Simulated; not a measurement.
Calculation: the program with PBE-D3(BJ)/def2-SVP. No frequencies were computed at this level.

Input:
```yaml
crystal:
  periodic: [false, false, false]
  atoms:
    - { symbol: C, position_ang: [-1.627215, 0.539822, 0.540005] }
    - { symbol: Si, position_ang: [-0.540136, -0.540134, 1.673832] }
    - { symbol: Si, position_ang: [-0.540226, 1.673627, -0.54005] }
    - { symbol: C, position_ang: [0.539806, -1.627222, 0.540001] }
    - { symbol: C, position_ang: [0.539892, 0.539889, -1.627047] }
    - { symbol: Si, position_ang: [1.67362, -0.540243, -0.540054] }
    - { symbol: Si, position_ang: [-2.749566, -0.540395, -0.540468] }
    - { symbol: C, position_ang: [-1.617736, -1.617717, -1.617797] }
    - { symbol: Si, position_ang: [-0.540425, -2.74956, -0.540471] }
    - { symbol: Si, position_ang: [-0.540358, -0.540348, -2.749572] }
    - { symbol: C, position_ang: [0.572692, 0.572681, 2.746061] }
    - { symbol: C, position_ang: [0.572609, 2.746066, 0.572561] }
    - { symbol: Si, position_ang: [1.687959, 1.687938, 1.687852] }
    - { symbol: C, position_ang: [2.746073, 0.572579, 0.572557] }
    - { symbol: H, position_ang: [-2.261189, 1.167088, 1.167253] }
    - { symbol: H, position_ang: [-1.380724, -1.380714, 2.563521] }
    - { symbol: H, position_ang: [-1.38098, 2.563116, -1.380677] }
    - { symbol: H, position_ang: [1.167067, -2.261204, 1.167247] }
    - { symbol: H, position_ang: [1.16722, 1.167212, -2.260889] }
    - { symbol: H, position_ang: [2.563099, -1.381005, -1.380684] }
    - { symbol: H, position_ang: [-3.627548, 0.297181, -1.38042] }
    - { symbol: H, position_ang: [-3.627637, -1.380483, 0.296864] }
    - { symbol: H, position_ang: [-2.247035, -2.247008, -2.247153] }
    - { symbol: H, position_ang: [0.297141, -3.627548, -1.380427] }
    - { symbol: H, position_ang: [-1.38052, -3.627623, 0.29686] }
    - { symbol: H, position_ang: [0.297127, -1.380317, -3.627618] }
    - { symbol: H, position_ang: [-1.38032, 0.297148, -3.627615] }
    - { symbol: H, position_ang: [-0.046129, 1.183841, 3.399186] }
    - { symbol: H, position_ang: [1.183847, -0.046148, 3.399184] }
    - { symbol: H, position_ang: [-0.046163, 3.399265, 1.183674] }
    - { symbol: H, position_ang: [1.183731, 3.399096, -0.046391] }
    - { symbol: H, position_ang: [2.543654, 2.543622, 2.5434] }
    - { symbol: H, position_ang: [3.399267, -0.046201, 1.183668] }
    - { symbol: H, position_ang: [3.399109, 1.183695, -0.046395] }
basis:
  gaussian: { orbitals: def2-svp }
hamiltonian:
  xc: pbe
  dispersion: d3bj
relax:
  max_steps: 150
  f_tol: 0.02
scf:
  lower_state_search: "off"
```

Output:

```
Functional definition: PBE
these checks for a lower state are left out or cut short: stability, starts, cluster_reference, orbital_swaps, neighbouring_geometries, increment
3638 factors; their error is unknown
mean field evaluation 1: about -62631.0264 eV, gradient 1.3e2 eV
mean field evaluation 2: about -62550.8865 eV, gradient 2.0e2 eV
mean field evaluation 4: about -62670.8141 eV, gradient 1.4e1 eV
mean field evaluation 8: about -62671.3211 eV, gradient 1.9e-1 eV
mean field evaluation 16: about -62671.0446 eV, gradient 9.1e-4 eV
mean field -62671.04463613 eV, -2303.1184104181 hartree, gradient 1.6e-6 eV, S^2 0.000000; 0 other end points of the search recorded, 0 dependent functions left out
reference -62671.04469635 eV, -2303.1184126311 hartree; 80, 80 occupied and 244, 244 virtual orbitals, 3638 factors
relax step   1: F+E_penalty+E_count = -62672.81534655 eV  Δ(F+E_penalty+E_count) = +0.000e0 eV  max|allowed force component| = 9.319e-1 eV/Å  Δτ_max = 0.0000 Å  (23 SCF iters, accepted)
these checks for a lower state are left out or cut short: stability, starts, cluster_reference, orbital_swaps, neighbouring_geometries, increment
3638 factors; their error is unknown
mean field evaluation 32: about -62671.2233 eV, gradient 1.2e-3 eV
mean field -62671.22326974 eV, -2303.1249750822 hartree, gradient 1.2e-6 eV, S^2 0.000000; 0 other end points of the search recorded, 0 dependent functions left out
reference -62671.22333042 eV, -2303.1249773121 hartree; 80, 80 occupied and 244, 244 virtual orbitals, 3638 factors
relax step   2: F+E_penalty+E_count = -62672.99185274 eV  Δ(F+E_penalty+E_count) = -1.765e-1 eV  max|allowed force component| = 3.096e-1 eV/Å  Δτ_max = 0.0395 Å  (22 SCF iters, accepted)
these checks for a lower state are left out or cut short: stability, starts, cluster_reference, orbital_swaps, neighbouring_geometries, increment
3638 factors; their error is unknown
mean field -62671.24044690 eV, -2303.1256063311 hartree, gradient 1.2e-6 eV, S^2 0.000000; 0 other end points of the search recorded, 0 dependent functions left out
reference -62671.24050755 eV, -2303.1256085598 hartree; 80, 80 occupied and 244, 244 virtual orbitals, 3638 factors
relax step   3: F+E_penalty+E_count = -62673.00734914 eV  Δ(F+E_penalty+E_count) = -1.550e-2 eV  max|allowed force component| = 4.999e-2 eV/Å  Δτ_max = 0.0193 Å  (22 SCF iters, accepted)
these checks for a lower state are left out or cut short: stability, starts, cluster_reference, orbital_swaps, neighbouring_geometries, increment
3638 factors; their error is unknown
mean field -62671.24154260 eV, -2303.1256465973 hartree, gradient 1.2e-6 eV, S^2 0.000000; 0 other end points of the search recorded, 0 dependent functions left out
reference -62671.24160331 eV, -2303.1256488284 hartree; 80, 80 occupied and 244, 244 virtual orbitals, 3638 factors
relax step   4: F+E_penalty+E_count = -62673.00844255 eV  Δ(F+E_penalty+E_count) = -1.093e-3 eV  max|allowed force component| = 1.370e-2 eV/Å  Δτ_max = 0.0058 Å  (15 SCF iters, accepted)
these checks for a lower state are left out or cut short: stability, starts, cluster_reference, orbital_swaps, neighbouring_geometries, increment
3638 factors; their error is unknown
mean field -62671.24114417 eV, -2303.1256319553 hartree, gradient 1.2e-6 eV, S^2 0.000000; 0 other end points of the search recorded, 0 dependent functions left out
reference -62671.24120488 eV, -2303.1256341863 hartree; 80, 80 occupied and 244, 244 virtual orbitals, 3638 factors
relax step   5: F+E_penalty+E_count = -62673.00804093 eV  Δ(F+E_penalty+E_count) = +4.016e-4 eV  max|allowed force component| = 2.428e-2 eV/Å  Δτ_max = 0.0185 Å  (22 SCF iters, rejected (line search))
relax step   6: F+E_penalty+E_count = -62673.00844255 eV  Δ(F+E_penalty+E_count) = +0.000e0 eV  max|allowed force component| = 1.370e-2 eV/Å  Δτ_max = 0.0000 Å  (15 SCF iters, accepted)
Total energy: -62673.00850326 eV, -2303.1905812040 hartree
Atom 0 at    -1.623987     0.543296     0.543489 Å, force     0.002259     0.000638     0.000769 eV/Å
Atom 1 at    -0.530484    -0.530482     1.674506 Å, force    -0.000637    -0.000637     0.008298 eV/Å
Atom 2 at    -0.530525     1.674355    -0.530333 Å, force    -0.000703     0.008428    -0.000634 eV/Å
Atom 3 at     0.543280    -1.623994     0.543485 Å, force     0.000638     0.002259     0.000769 eV/Å
Atom 4 at     0.543388     0.543385    -1.623886 Å, force     0.000728     0.000728     0.002197 eV/Å
Atom 5 at     1.674348    -0.530543    -0.530337 Å, force     0.008428    -0.000703    -0.000634 eV/Å
Atom 6 at    -2.744704    -0.539451    -0.539619 Å, force    -0.001189     0.001712     0.001624 eV/Å
Atom 7 at    -1.626284    -1.626265    -1.626046 Å, force    -0.004166    -0.004166    -0.003575 eV/Å
Atom 8 at    -0.539481    -2.744698    -0.539621 Å, force     0.001712    -0.001189     0.001624 eV/Å
Atom 9 at    -0.539654    -0.539644    -2.744460 Å, force     0.001743     0.001743    -0.001324 eV/Å
Atom 10 at     0.575417     0.575406     2.749143 Å, force    -0.008386    -0.008385    -0.013635 eV/Å
Atom 11 at     0.575308     2.749258     0.575318 Å, force    -0.008253    -0.013698    -0.008305 eV/Å
Atom 12 at     1.687062     1.687041     1.686865 Å, force     0.008734     0.008734     0.008567 eV/Å
Atom 13 at     2.749265     0.575278     0.575314 Å, force    -0.013698    -0.008253    -0.008305 eV/Å
Atom 14 at    -2.270109     1.184966     1.185154 Å, force     0.002088    -0.001555    -0.001533 eV/Å
Atom 15 at    -1.402592    -1.402582     2.547358 Å, force     0.000648     0.000648    -0.000412 eV/Å
Atom 16 at    -1.402622     2.547109    -1.402541 Å, force     0.000650    -0.000417     0.000661 eV/Å
Atom 17 at     1.184945    -2.270124     1.185148 Å, force    -0.001555     0.002088    -0.001533 eV/Å
Atom 18 at     1.185104     1.185096    -2.269905 Å, force    -0.001563    -0.001563     0.002055 eV/Å
Atom 19 at     2.547092    -1.402647    -1.402548 Å, force    -0.000417     0.000650     0.000661 eV/Å
Atom 20 at    -3.633483     0.321006    -1.404494 Å, force     0.002889    -0.000915     0.001303 eV/Å
Atom 21 at    -3.634594    -1.403676     0.320341 Å, force     0.002718     0.001479    -0.000987 eV/Å
Atom 22 at    -2.268798    -2.268771    -2.268712 Å, force     0.000790     0.000790     0.000748 eV/Å
Atom 23 at     0.320966    -3.633484    -1.404501 Å, force    -0.000915     0.002889     0.001303 eV/Å
Atom 24 at    -1.403713    -3.634580     0.320337 Å, force     0.001479     0.002718    -0.000987 eV/Å
Atom 25 at     0.320421    -1.404304    -3.633827 Å, force    -0.000980     0.001377     0.002818 eV/Å
Atom 26 at    -1.404306     0.320442    -3.633824 Å, force     0.001377    -0.000980     0.002818 eV/Å
Atom 27 at    -0.064817     1.199127     3.410550 Å, force     0.004175    -0.001473     0.000457 eV/Å
Atom 28 at     1.199133    -0.064836     3.410548 Å, force    -0.001473     0.004175     0.000457 eV/Å
Atom 29 at    -0.064973     3.410540     1.199109 Å, force     0.004150     0.000453    -0.001474 eV/Å
Atom 30 at     1.198802     3.410639    -0.065150 Å, force    -0.001503     0.000459     0.004176 eV/Å
Atom 31 at     2.559411     2.559379     2.559194 Å, force    -0.000681    -0.000681    -0.000670 eV/Å
Atom 32 at     3.410542    -0.065011     1.199103 Å, force     0.000453     0.004150    -0.001474 eV/Å
Atom 33 at     3.410652     1.198766    -0.065154 Å, force     0.000459    -0.001503     0.004176 eV/Å
Dipole moment:     0.208682     0.208679     0.208893 e Å
Checks for a lower state left out: stability, starts, cluster_reference, orbital_swaps, neighbouring_geometries, increment
```

Cost: around 2.2 core-minutes (rough).
